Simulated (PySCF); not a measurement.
CH7Ge2NSi.
SMILES with atom numbers: `[N:1]#[C:2][GeH2:3][GeH2:4][SiH3:5]`

Computed with PySCF 2.14.0, delta-SCF UKS SCAN, pcX-2 on the ionised atom, pcseg-1 elsewhere, spin-free X2C. Binding energies are ΔSCF values: E(core-ionised, relaxed orbitals) − E(ground state) at a fixed geometry, referred to the vacuum level.

Some binding energies are withheld.

```
atom(s)               bonded to     level  binding energy (eV)
     C2  N (triple bond) and Ge      C 1s               291.50
     N1         C (triple bond)      N 1s                    ?
    Si5              3 H and Ge     Si 1s                    ?
    Si5              3 H and Ge  Si 2p3/2               106.86
```

What is the Si 1s binding energy of Si5?

1846.58 eV (SiH3 silicon).

What is the N 1s binding energy of N1?

404.80 eV (cyano nitrogen).

What is the longest wavelength that can ionise C 1s of C2 vertically?

λ = hc/E = 12398.42 eV Å / 291.50 eV = 42.533 Å.

For 2p shells one spin-free hole was relaxed; a mean-field spin–orbit operator and the ground-state splitting of the three 2p orbitals were then diagonalised within the shell. The shell's mean is (2 × 2p3/2 + 2p1/2)/3, and the degeneracies 2j + 1 give areas of 2:1. 2p1/2 minus 2p3/2 (ligand field included): Si 0.62 eV. No level of germanium is listed. Isolated species at its PBE0-D3(BJ)/def2-SVP geometry (one conformer only).

Conformer computed: `[N:1]#[C:2][GeH2:3][GeH2:4][SiH3:5]`: C2–Ge3–Ge4–Si5 -39°.

Timing: the PySCF run behind this (12 atoms in its input) took 24 s (wall time) on one thread (processor not recorded).
